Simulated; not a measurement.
Input (B2GP-PLYP/def2-TZVPD):

Input:
```yaml
crystal:
  periodic: [false, false, false]
  atoms:
    - {symbol: B, position_ang: [-0.00000000, -0.00000000, -0.78099334]}
    - {symbol: F, position_ang: [0.00000000, 0.00000000, 0.43388519]}
basis:
  gaussian:
    orbitals: def2-TZVPD
hamiltonian:
  xc: {name: B2GP-PLYP}
total_charge: 1
magnetization: {spin_polarized: true, initial_magnetization: 1}
correlation: {electrons: outside_noble_gas}
```

End of the output:

```
integrals: 0.03 GiB planned
494 factors; integrals over basis functions are off by at most 1.5e-3 eV
mean field: 0.19 GiB planned
mean field evaluation 1: about -3367.1427 eV, gradient 5.9e1 eV
mean field evaluation 2: about -3367.1438 eV, gradient 5.9e1 eV
mean field evaluation 4: about -3376.8941 eV, gradient 4.7e0 eV
mean field evaluation 8: about -3377.0119 eV, gradient 7.7e-2 eV
mean field evaluation 16: about -3377.0120 eV, gradient 6.8e-6 eV
mean field -3377.01196249 eV, -124.1029006004 hartree, gradient 6.8e-6 eV, S^2 0.752184; 0 other end points of the search recorded, 0 dependent functions left out
2 core orbitals not correlated
reference -3377.01203318 eV, -124.1029031983 hartree; 5, 4 occupied and 70, 71 virtual orbitals, 494 factors
second order -8.96706754 eV of doubles, -0.00000000 eV of singles
Total energy: -3380.24017749 eV, -124.2215353137 hartree
```
